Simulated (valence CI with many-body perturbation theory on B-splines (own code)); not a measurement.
Results of a calculation; reference values are marked as such.
## Pt XLVII: what the settings do

Level of theory: configuration interaction combined with many-body perturbation theory (CI+MBPT): four valence electrons over a frozen Dirac-Fock core [Ar] 3d10, radial functions for each j: 6 s, 6 p, 5 d, 3 f, 1 g, with the one-electron correlation potential Σ1, the two-electron term Σ2, the three-electron term Σ3, Breit, model QED; selected CI, second order for the rest, scaled by the run's own slope (own B-spline code, finite nucleus).

No measured spectrum was set against this ion. As an estimate, large intervals hold to a few tenths of a per cent, small ones and those within an open d or f shell to about a per cent.

The reference run has the lowest level (4s^2 4p1/2^2) J=0 and an ionisation energy of 2538.29 eV. Its largest variational space holds 9998 state functions.

Levels are named by their leading jj configuration (3d3/2^4 stands for four electrons in 3d with j = 3/2), which in mixed levels can hold well under half, so a name can repeat and another be missing. Letters in brackets count levels of one name in rising energy.

Changed runs:
A. Breit term on → off; QED terms on → off
B. logarithmic knot step 0.27 → 0.2
C. Breit term on → off; screening of Σ1 on → off
D. size limit of the variational space 10000 → 300; second order for the rest on → off (bad on purpose)

Excitation energies of the reference run in cm⁻¹, and shifts in cm⁻¹:

```tsv
Level	Reference	A	B	C	D
(4s^2 4p1/2 4p3/2) J=1	989412	+10633	+2.4	+11860	+1226
(4s^2 4p1/2 4p3/2) J=2	1026890	+11102	+2.3	+12323	+2025
(4s 4p1/2^2 4p3/2) J=2	1848760	+13710	-1.3	+2354	+1882
(4s 4p1/2^2 4p3/2) J=1	1976620	+13520	-1.1	+2440	+1909
(4s^2 4p3/2^2) J=2	2044730	+21410	+4.7	+23786	+1625
(4s^2 4p3/2^2) J=0	2125420	+20887	+4.6	+23255	+161
(4s^2 4p1/2 4d3/2) J=2	2338910	+16988	+4.9	+15533	+2255
(4s^2 4p1/2 4d3/2) J=1	2500070	+16551	+4.5	+14639	+2153
(4s^2 4p1/2 4d5/2) J=2	2621100	+21023	+4.6	+18946	+2355
(4s^2 4p1/2 4d5/2) J=3	2635220	+21498	+5.0	+20220	+2067
(4s 4p1/2 4p3/2^2) J=2 [a]	2828940	+23429	+1.5	+14407	+1855
(4s 4p1/2 4p3/2^2) J=3	2894920	+24672	+1.3	+15169	+2069
Ionisation energy (eV)	2538.29	+3.42	+0.0015	+3.47	-0.03
```

Cost: 5 timed runs behind this needed 26 to 40 s of wall time each (median 32 s), on one thread of AMD EPYC 7R43 (Zen 3). The hosts were shared with other jobs.
